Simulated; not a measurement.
Nudged elastic band run: CH$_{5}$FGe

input.yaml

```yaml
crystal:
  periodic: [false, false, false]
  atoms:
    - { symbol: Ge, position_ang: [0.216225, 0.030636, 0.047771] }
    - { symbol: F, position_ang: [-0.019895, -0.079705, 1.795403] }
    - { symbol: H, position_ang: [1.745169, 0.197111, -0.168294] }
    - { symbol: C, position_ang: [-0.803707, 1.574703, -0.574529] }
    - { symbol: H, position_ang: [-1.881696, 1.430189, -0.368277] }
    - { symbol: H, position_ang: [-0.458442, 2.491668, -0.059208] }
    - { symbol: H, position_ang: [-0.663232, 1.704675, -1.666389] }
    - { symbol: H, position_ang: [-0.305024, -1.308879, -0.540377] }
basis:
  gaussian: { orbitals: def2-SVP }
hamiltonian:
  xc: pbe
  dispersion: d4
neb:
  order_check: false
  images: 7
  f_tol: 0.05
  max_iterations: 60
  max_displacement: 0.5
  optimiser: fire
  final_atoms:
    - { symbol: Ge, position_ang: [0.04072904, -0.21924027, -0.69722608] }
    - { symbol: F, position_ang: [1.33096877, 0.26535145, 1.25066425] }
    - { symbol: H, position_ang: [1.97139638, -0.09727577, 0.64811492] }
    - { symbol: C, position_ang: [-0.94344789, 1.52957017, -0.71416004] }
    - { symbol: H, position_ang: [-1.88537407, 1.39169594, -1.28942762] }
    - { symbol: H, position_ang: [-1.23539022, 1.82711496, 0.31438305] }
    - { symbol: H, position_ang: [-0.35755712, 2.34219958, -1.1850103] }
    - { symbol: H, position_ang: [-1.09192689, -0.99901806, 0.13876183] }
  initial_path:
    images:
      - { positions_ang: [[0.216225, 0.030636, 0.047771], [-0.019895, -0.079705, 1.795403], [1.745169, 0.197111, -0.168294], [-0.803707, 1.574703, -0.574529], [-1.881696, 1.430189, -0.368277], [-0.458442, 2.491668, -0.059208], [-0.663232, 1.704675, -1.666389], [-0.305024, -1.308879, -0.540377]] }
      - { positions_ang: [[0.1597821, 0.02270124, 0.03800993], [0.25546198, -0.05848984, 1.7314537], [1.73186918, 0.14276063, -0.02181338], [-0.83143244, 1.58159094, -0.59576711], [-1.90450231, 1.4128578, -0.49902007], [-0.56328411, 2.46819913, -0.01598751], [-0.59907454, 1.76799424, -1.64480926], [-0.41942187, -1.29721613, -0.5259663]] }
      - { positions_ang: [[0.10333921, 0.01476648, 0.02824887], [0.53081897, -0.03727468, 1.6675044], [1.71856935, 0.08841026, 0.12466724], [-0.85915787, 1.58847887, -0.61700523], [-1.92730863, 1.3955266, -0.62976315], [-0.66812622, 2.44473025, 0.02723297], [-0.53491708, 1.83131348, -1.62322952], [-0.53381973, -1.28555326, -0.51155559]] }
      - { positions_ang: [[0.04689631, 0.00683172, 0.0184878], [0.80617595, -0.01605952, 1.60355511], [1.70526953, 0.03405989, 0.27114787], [-0.88688331, 1.59536681, -0.63824334], [-1.95011494, 1.3781954, -0.76050622], [-0.77296832, 2.42126138, 0.07045346], [-0.47075962, 1.89463271, -1.60164978], [-0.6482176, -1.27389038, -0.49714489]] }
      - { positions_ang: [[-0.00954659, -0.00110305, 0.00872673], [1.08153294, 0.00515564, 1.53960581], [1.69196971, -0.02029048, 0.41762849], [-0.91460875, 1.60225474, -0.65948146], [-1.97292125, 1.3608642, -0.89124929], [-0.87781043, 2.3977925, 0.11367395], [-0.40660216, 1.95795195, -1.58007004], [-0.76261547, -1.26222751, -0.48273418]] }
      - { positions_ang: [[0.00302232, -0.05563735, -0.16776147], [1.1438919, 0.07020459, 1.46737042], [1.76182637, -0.0395368, 0.4752501], [-0.92181853, 1.5840836, -0.67315111], [-1.95103445, 1.36857213, -0.99079388], [-0.96720538, 2.25512312, 0.16385122], [-0.3943409, 2.05401386, -1.48130511], [-0.84494332, -1.19642515, -0.32736018]] }
      - { positions_ang: [[0.01559123, -0.11017166, -0.34424968], [1.20625085, 0.13525354, 1.39513503], [1.83168304, -0.05878313, 0.53287171], [-0.92902832, 1.56591246, -0.68682075], [-1.92914766, 1.37628007, -1.09033846], [-1.05660033, 2.11245373, 0.2140285], [-0.38207964, 2.15007576, -1.38254017], [-0.92727118, -1.13062278, -0.17198618]] }
      - { positions_ang: [[0.02816014, -0.16470596, -0.52073788], [1.26860981, 0.2003025, 1.32289964], [1.90153971, -0.07802945, 0.59049331], [-0.93623811, 1.54774132, -0.7004904], [-1.90726086, 1.383988, -1.18988304], [-1.14599528, 1.96978435, 0.26420577], [-0.36981838, 2.24613767, -1.28377524], [-1.00959903, -1.06482042, -0.01661217]] }
      - { positions_ang: [[0.04072904, -0.21924027, -0.69722608], [1.33096877, 0.26535145, 1.25066425], [1.97139638, -0.09727577, 0.64811492], [-0.94344789, 1.52957017, -0.71416004], [-1.88537407, 1.39169594, -1.28942762], [-1.23539022, 1.82711496, 0.31438305], [-0.35755712, 2.34219958, -1.1850103], [-1.09192689, -0.99901806, 0.13876183]] }
```

Launched with:

```bash
$ dft run input.yaml --threads 2 --pin off --max-ram 3072MiB --backend cpu --events-out ev --progress --plain --runs-dir out
```

Output, in part (warnings, iteration lines, the closing report on the highest movable image, with atoms numbered from 0):

```
NEB end point (image 0): max|allowed force component| = 3.435e-3 eV/Å (the criterion of neb.relax_end_points is 1.000e-2)
NEB end point (image 8): max|allowed force component| = 1.800e-2 eV/Å (the criterion of neb.relax_end_points is 1.000e-2)
NEB iter   1: max|band force component| = 4.395e0 eV/Å  barrier→ = 3.4993 eV  barrier← = 1.5105 eV  Δτ_max = 0.0703 Å  (229 SCF iters)
NEB iter   2: max|band force component| = 2.819e0 eV/Å  barrier→ = 2.8873 eV  barrier← = 0.8985 eV  Δτ_max = 0.1128 Å  (195 SCF iters)
NEB iter   3: max|band force component| = 1.717e0 eV/Å  barrier→ = 2.6006 eV  barrier← = 0.6118 eV  Δτ_max = 0.0259 Å  (205 SCF iters)
NEB iter   4: max|band force component| = 1.182e0 eV/Å  barrier→ = 2.5390 eV  barrier← = 0.5502 eV  Δτ_max = 0.0426 Å  (195 SCF iters)
NEB iter   5: max|band force component| = 1.172e0 eV/Å  barrier→ = 2.5111 eV  barrier← = 0.5223 eV  Δτ_max = 0.0200 Å  (195 SCF iters)
NEB iter   6: max|band force component| = 1.106e0 eV/Å  barrier→ = 2.4852 eV  barrier← = 0.4964 eV  Δτ_max = 0.0363 Å  (195 SCF iters)
NEB iter   7: max|band force component| = 1.018e0 eV/Å  barrier→ = 2.4828 eV  barrier← = 0.4940 eV  Δτ_max = 0.0180 Å  (195 SCF iters)
NEB iter   8: max|band force component| = 9.418e-1 eV/Å  barrier→ = 2.4635 eV  barrier← = 0.4747 eV  Δτ_max = 0.0144 Å  (197 SCF iters)
NEB iter   9: max|band force component| = 8.867e-1 eV/Å  barrier→ = 2.4581 eV  barrier← = 0.4693 eV  Δτ_max = 0.0279 Å  (200 SCF iters)
NEB iter  10: max|band force component| = 8.053e-1 eV/Å  barrier→ = 2.4490 eV  barrier← = 0.4602 eV  Δτ_max = 0.0397 Å  (197 SCF iters)
NEB iter  11: max|band force component| = 7.096e-1 eV/Å  barrier→ = 2.4372 eV  barrier← = 0.4484 eV  Δτ_max = 0.0490 Å  (198 SCF iters)
NEB iter  12: max|band force component| = 5.772e-1 eV/Å  barrier→ = 2.4244 eV  barrier← = 0.4356 eV  Δτ_max = 0.0565 Å  (195 SCF iters)
NEB iter  13: max|band force component| = 4.179e-1 eV/Å  barrier→ = 2.4120 eV  barrier← = 0.4232 eV  CI = image 5  Δτ_max = 0.0619 Å  (194 SCF iters)
NEB iter  14: max|band force component| = 2.685e-1 eV/Å  barrier→ = 2.4015 eV  barrier← = 0.4127 eV  CI = image 5  Δτ_max = 0.0044 Å  (193 SCF iters)
NEB iter  15: max|band force component| = 2.571e-1 eV/Å  barrier→ = 2.4008 eV  barrier← = 0.4120 eV  CI = image 5  Δτ_max = 0.0085 Å  (165 SCF iters)
NEB iter  16: max|band force component| = 2.350e-1 eV/Å  barrier→ = 2.3996 eV  barrier← = 0.4108 eV  CI = image 5  Δτ_max = 0.0122 Å  (194 SCF iters)
NEB iter  17: max|band force component| = 2.229e-1 eV/Å  barrier→ = 2.3976 eV  barrier← = 0.4088 eV  CI = image 5  Δτ_max = 0.0156 Å  (193 SCF iters)
NEB iter  18: max|band force component| = 2.066e-1 eV/Å  barrier→ = 2.3947 eV  barrier← = 0.4059 eV  CI = image 5  Δτ_max = 0.0185 Å  (198 SCF iters)
NEB iter  19: max|band force component| = 1.841e-1 eV/Å  barrier→ = 2.3912 eV  barrier← = 0.4024 eV  CI = image 5  Δτ_max = 0.0210 Å  (198 SCF iters)
NEB iter  20: max|band force component| = 1.801e-1 eV/Å  barrier→ = 2.3872 eV  barrier← = 0.3984 eV  CI = image 5  Δτ_max = 0.0253 Å  (197 SCF iters)
NEB iter  21: max|band force component| = 1.296e-1 eV/Å  barrier→ = 2.3831 eV  barrier← = 0.3943 eV  CI = image 5  Δτ_max = 0.0293 Å  (197 SCF iters)
NEB iter  22: max|band force component| = 1.217e-1 eV/Å  barrier→ = 2.3800 eV  barrier← = 0.3912 eV  CI = image 5  Δτ_max = 0.0034 Å  (194 SCF iters)
NEB iter  23: max|band force component| = 1.268e-1 eV/Å  barrier→ = 2.3800 eV  barrier← = 0.3912 eV  CI = image 5  Δτ_max = 0.0029 Å  (158 SCF iters)
NEB iter  24: max|band force component| = 9.433e-2 eV/Å  barrier→ = 2.3799 eV  barrier← = 0.3911 eV  CI = image 5  Δτ_max = 0.0025 Å  (158 SCF iters)
NEB iter  25: max|band force component| = 9.397e-2 eV/Å  barrier→ = 2.3798 eV  barrier← = 0.3910 eV  CI = image 5  Δτ_max = 0.0024 Å  (150 SCF iters)
NEB iter  26: max|band force component| = 8.645e-2 eV/Å  barrier→ = 2.3796 eV  barrier← = 0.3909 eV  CI = image 5  Δτ_max = 0.0046 Å  (151 SCF iters)
NEB iter  27: max|band force component| = 7.886e-2 eV/Å  barrier→ = 2.3793 eV  barrier← = 0.3905 eV  CI = image 5  Δτ_max = 0.0065 Å  (154 SCF iters)
NEB iter  28: max|band force component| = 8.395e-2 eV/Å  barrier→ = 2.3787 eV  barrier← = 0.3899 eV  CI = image 5  Δτ_max = 0.0081 Å  (167 SCF iters)
NEB iter  29: max|band force component| = 6.132e-2 eV/Å  barrier→ = 2.3778 eV  barrier← = 0.3890 eV  CI = image 5  Δτ_max = 0.0092 Å  (174 SCF iters)
NEB iter  30: max|band force component| = 7.848e-2 eV/Å  barrier→ = 2.3768 eV  barrier← = 0.3880 eV  CI = image 5  Δτ_max = 0.0097 Å  (194 SCF iters)
NEB iter  31: max|band force component| = 6.422e-2 eV/Å  barrier→ = 2.3759 eV  barrier← = 0.3872 eV  CI = image 5  Δτ_max = 0.0109 Å  (193 SCF iters)
NEB iter  32: max|band force component| = 5.977e-2 eV/Å  barrier→ = 2.3752 eV  barrier← = 0.3864 eV  CI = image 5  Δτ_max = 0.0131 Å  (194 SCF iters)
NEB iter  33: max|band force component| = 6.220e-2 eV/Å  barrier→ = 2.3745 eV  barrier← = 0.3857 eV  CI = image 5  Δτ_max = 0.0154 Å  (196 SCF iters)
NEB iter  34: max|band force component| = 1.552e-1 eV/Å  barrier→ = 2.3735 eV  barrier← = 0.3847 eV  CI = image 5  Δτ_max = 0.0072 Å  (195 SCF iters)
NEB iter  35: max|band force component| = 3.168e-1 eV/Å  barrier→ = 2.3736 eV  barrier← = 0.3848 eV  CI = image 5  Δτ_max = 0.0040 Å  (157 SCF iters)
NEB iter  36: max|band force component| = 6.885e-2 eV/Å  barrier→ = 2.3734 eV  barrier← = 0.3846 eV  CI = image 5  Δτ_max = 0.0045 Å  (144 SCF iters)
NEB iter  37: max|band force component| = 2.471e-1 eV/Å  barrier→ = 2.3734 eV  barrier← = 0.3846 eV  CI = image 5  Δτ_max = 0.0008 Å  (157 SCF iters)
NEB iter  38: max|band force component| = 2.032e-1 eV/Å  barrier→ = 2.3734 eV  barrier← = 0.3846 eV  CI = image 5  Δτ_max = 0.0014 Å  (121 SCF iters)
NEB iter  39: max|band force component| = 1.229e-1 eV/Å  barrier→ = 2.3733 eV  barrier← = 0.3845 eV  CI = image 5  Δτ_max = 0.0017 Å  (125 SCF iters)
NEB iter  40: max|band force component| = 3.333e-2 eV/Å  barrier→ = 2.3733 eV  barrier← = 0.3845 eV  CI = image 5  Δτ_max = 0.0000 Å  (314 SCF iters)
Total energy: -60329.32901617 eV, -2217.0619486565 hartree
Atom 0 at     0.192418    -0.077819    -0.415748 Å, force    -0.016130    -0.012892    -0.039899 eV/Å
Atom 1 at     0.991783     0.195033     1.494301 Å, force     0.010722     0.017567    -0.011586 eV/Å
Atom 2 at     1.622247    -0.077784     0.434195 Å, force    -0.009250     0.014352     0.017817 eV/Å
Atom 3 at    -0.880878     1.560914    -0.703895 Å, force    -0.006310    -0.002401     0.002177 eV/Å
Atom 4 at    -1.927616     1.328516    -0.978071 Å, force     0.008449    -0.001335    -0.002494 eV/Å
Atom 5 at    -0.876303     2.113645     0.258986 Å, force     0.000761    -0.006960     0.011367 eV/Å
Atom 6 at    -0.426346     2.211203    -1.475961 Å, force     0.018742     0.001678     0.012237 eV/Å
Atom 7 at    -0.865907    -1.213310    -0.147707 Å, force    -0.006984    -0.010009     0.010380 eV/Å
Dipole moment:    -0.151778     0.112197    -0.335454 e Å
```

It converged. The order of the stationary point at the top wasn't checked. The orbitals stay closed-shell, which can raise the energy where a bond breaks towards radicals; this wasn't checked here.

Final band (atoms are numbered from 1 in the order of the input):

| image | path coordinate (Å) | energy (eV) | Ge1–F2 (Å) | Ge1–H3 (Å) | F2–H3 (Å) |
| --- | --- | --- | --- | --- | --- |
| 0 | 0.00 | 0.00 | 1.77 | 1.55 | 2.65 |
| 1 | 0.51 | 0.01 | 1.77 | 1.55 | 2.65 |
| 2 | 1.01 | 0.02 | 1.77 | 1.55 | 2.64 |
| 3 | 1.53 | 0.23 | 1.77 | 1.54 | 2.36 |
| 4 | 2.04 | 1.36 | 1.86 | 1.54 | 1.81 |
| 5 | 2.55 | 2.37 | 2.09 | 1.66 | 1.26 |
| 6 | 2.97 | 2.05 | 2.34 | 2.04 | 0.98 |
| 7 | 3.40 | 2.00 | 2.41 | 2.26 | 0.96 |
| 8 | 3.84 | 1.99 | 2.39 | 2.36 | 0.95 |

The run took 4.2 min on 2 threads of Arm Neoverse V2, on a shared host, peak memory 0.12 GiB.
